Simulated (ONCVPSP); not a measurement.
# Scattering properties, ONCV potential for plutonium (Pu)

Pu, optimised norm-conserving Vanderbilt (ONCV), made with ONCVPSP 4.0.1 (PBE, scalar-relativistic). Core [Xe] 4f14 5d10 6s2, reference 5f6 6p6 7s2. Waves: 7s: rc 4.08 bohr, ncon 4, nbas 8, qcut 2 1/bohr, 1 projector; 6p: rc 1.75 bohr, ncon 4, nbas 7, qcut 5.1 1/bohr, 3 projectors, debl 2.1 Ha; d scattering state at 0.09 Ha: rc 3.10 bohr, ncon 5, nbas 9, qcut 3.3 1/bohr, 2 projectors, debl 0.7 Ha; 5f: rc 1.20 bohr, ncon 4, nbas 7, qcut 8.4 1/bohr, 1 projector. Local part: polynomial inside 1.10 bohr (lpopt 3, dvloc0 2 Ha). Core correction: polynomial model core, fcfact 0.5.

In the d channel the program set the typed energies aside and used 0.050, 0.750 Ha.

The phase is arctan(r·R′/R) of the radial function R(r), unwrapped; energies in Ha, scanned from -2 to 5 Ha. A pole is an energy at which the radial function vanishes at the test radius. The pseudo phase is shifted by a multiple of π to meet the all-electron one at the reference energy, and phase errors are pseudo minus all-electron; the curves can meet again beyond the range given. Levels narrower than the energy grid can be missing from the lists of poles. n/a: not evaluated, since a narrow level or a reset projector energy made the automatic matching unsafe.

```tsv
channel	radius (bohr)	reference energy (Ha)	poles, all-electron	poles, pseudo	unbroken range about the reference energy with phases within 0.05 rad	phase error 1 Ha above the reference energy (rad)
s	4.15	-0.14	0.20, 1.97, 4.59	0.18, 1.43, 3.46	n/a	n/a
p	1.77	-0.82	1.48	1.48	the whole range	-0.000
d	3.15	0.05	0.39, 3.03	0.39, 2.87, 3.75	below 3.1	-0.000
f	1.22	-0.07	3.05	3.16	the whole range	+0.002
```

Note: ghosts flagged at negative energy: s at -288.4 eV, s at -49.4 eV; GHOST(+) flagged for d at 96.2 eV, p at 144.3 eV. A true bound ghost makes a file unfit for plane-wave use.

Phases in the d channel:

```json
{"E (Ha)": "-1.98", "all-electron": "1.375", "pseudo": "1.375"}
{"E (Ha)": "-1.80", "all-electron": "1.362", "pseudo": "1.362"}
{"E (Ha)": "-1.62", "all-electron": "1.347", "pseudo": "1.347"}
{"E (Ha)": "-1.44", "all-electron": "1.329", "pseudo": "1.329"}
{"E (Ha)": "-1.26", "all-electron": "1.304", "pseudo": "1.304"}
{"E (Ha)": "-1.08", "all-electron": "1.272", "pseudo": "1.272"}
{"E (Ha)": "-0.90", "all-electron": "1.226", "pseudo": "1.226"}
{"E (Ha)": "-0.72", "all-electron": "1.153", "pseudo": "1.153"}
{"E (Ha)": "-0.54", "all-electron": "1.018", "pseudo": "1.018"}
{"E (Ha)": "-0.36", "all-electron": "0.691", "pseudo": "0.690"}
{"E (Ha)": "-0.18", "all-electron": "-0.266", "pseudo": "-0.267"}
{"E (Ha)": "0.00", "all-electron": "-1.121", "pseudo": "-1.121"}
{"E (Ha)": "0.18", "all-electron": "-1.414", "pseudo": "-1.414"}
{"E (Ha)": "0.36", "all-electron": "-1.552", "pseudo": "-1.552"}
{"E (Ha)": "0.54", "all-electron": "-1.648", "pseudo": "-1.648"}
{"E (Ha)": "0.72", "all-electron": "-1.738", "pseudo": "-1.738"}
{"E (Ha)": "0.90", "all-electron": "-1.850", "pseudo": "-1.850"}
{"E (Ha)": "1.08", "all-electron": "-2.045", "pseudo": "-2.045"}
{"E (Ha)": "1.26", "all-electron": "-2.526", "pseudo": "-2.529"}
{"E (Ha)": "1.44", "all-electron": "-3.575", "pseudo": "-3.583"}
{"E (Ha)": "1.62", "all-electron": "-4.175", "pseudo": "-4.181"}
{"E (Ha)": "1.80", "all-electron": "-4.395", "pseudo": "-4.399"}
{"E (Ha)": "1.98", "all-electron": "-4.502", "pseudo": "-4.506"}
{"E (Ha)": "2.16", "all-electron": "-4.566", "pseudo": "-4.571"}
{"E (Ha)": "2.34", "all-electron": "-4.610", "pseudo": "-4.617"}
{"E (Ha)": "2.52", "all-electron": "-4.644", "pseudo": "-4.652"}
{"E (Ha)": "2.70", "all-electron": "-4.671", "pseudo": "-4.683"}
{"E (Ha)": "2.88", "all-electron": "-4.694", "pseudo": "-4.714"}
{"E (Ha)": "3.06", "all-electron": "-4.716", "pseudo": "-4.753"}
{"E (Ha)": "3.24", "all-electron": "-4.737", "pseudo": "-4.840"}
{"E (Ha)": "3.42", "all-electron": "-4.758", "pseudo": "-7.396"}
{"E (Ha)": "3.60", "all-electron": "-4.782", "pseudo": "-7.803"}
{"E (Ha)": "3.78", "all-electron": "-4.810", "pseudo": "-7.860"}
{"E (Ha)": "3.96", "all-electron": "-4.845", "pseudo": "-7.894"}
{"E (Ha)": "4.14", "all-electron": "-4.896", "pseudo": "-7.926"}
{"E (Ha)": "4.32", "all-electron": "-4.979", "pseudo": "-7.960"}
{"E (Ha)": "4.50", "all-electron": "-5.150", "pseudo": "-8.006"}
{"E (Ha)": "4.68", "all-electron": "-5.655", "pseudo": "-8.076"}
{"E (Ha)": "4.86", "all-electron": "-6.859", "pseudo": "-8.210"}
```

The phases are scanned on a grid, which can step over a narrow ghost, so a range of agreement may be shorter than given.

Run time: the ONCVPSP run behind this needed 4.9 s of wall time on one thread (processor not recorded).
